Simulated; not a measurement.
The numbers below are computed, except where a source is named.
Fr IV, 84 electrons, occupied as [Hg] 6p4. Code: a radial shooting solver on a logarithmic mesh with Libxc functionals. Model: scalar-relativistic Kohn-Sham, r2SCAN, spin-polarised, spherical densities, finite nucleus; open shells are filled with parallel spins first (spin-orbit coupling, left out, can overturn this in heavy ions); meta-GGA in the generalised Kohn-Sham scheme; Fermi nuclear charge, rms radius 5.6951 fm.

Normalised radial functions P(r) = r R(r), r in bohr:

r	5p down
0.001738	0.0097
0.002023	0.0124
0.002374	0.0160
0.002786	0.0207
0.003243	0.0263
0.003806	0.0338
0.004431	0.0428
0.005199	0.0547
0.006102	0.0695
0.007103	0.0868
0.008336	0.1089
0.009782	0.1353
0.01139	0.1646
0.01336	0.1996
0.01568	0.2379
0.01826	0.2756
0.02142	0.3134
0.02514	0.3445
0.02927	0.3616
0.03435	0.3586
0.04031	0.3249
0.04693	0.2574
0.05507	0.1449
0.06462	-0.0064
0.07523	-0.1724
0.08828	-0.3431
0.1028	-0.4645
0.1206	-0.5052
0.1415	-0.4202
0.1648	-0.2145
0.1934	0.1008
0.2269	0.4365
0.2642	0.6711
0.31	0.7257
0.3638	0.5290
0.4235	0.1346
0.497	-0.3940
0.5832	-0.8908
0.679	-1.2059
0.7968	-1.3024
0.935	-1.1722
1.089	-0.9157
1.277	-0.6088
1.499	-0.3468
1.745	-0.1748
2.048	-0.0716
2.384	-0.0258
2.798	-0.0072
3.283	-0.0015
3.822	-0.0003
4.485	0.0000
5.263	0.0000
6.128	0.0000
7.191	0.0000
8.438	0.0000
9.824	0.0000
11.53	0.0000

5p down: eigenvalue -174.46 eV, 3 radial nodes at r = 0.0642, 0.184, 0.442 bohr, <r> = 0.848 bohr, 90 % of the charge inside 1.21 bohr.

Cost: the calculation behind this needed 0.39 s of wall time on one thread of Arm Neoverse N1. The host was shared with other jobs, which can slow a run.
